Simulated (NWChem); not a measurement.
|  | SMILES | formula | geometry optimised at |
|---|---|---|---|
| A | CO[SiH2]Cl | CH5ClOSi | PBE0/def2-SVP |
| B | FB(CC=O)F | C2H3BF2O | PBE0/def2-SVP |
| C | [OH][Sc]([OH])[Cl] | ScH2O2Cl | PBE-D3(BJ)/def2-SVP |
| D | F[SiH](F)[SiH3] | Si2H4F2 | PBE-D3(BJ)/def2-SVP |

### Question
Rank by dipole moment, lowest first, as NWChem gives it at PBE/pcseg-2. Flexible species stand in one conformer each, which need not be the lowest.

### Answer
A (1.47 D), D (1.87 D), B (3.36 D), C (3.64 D)
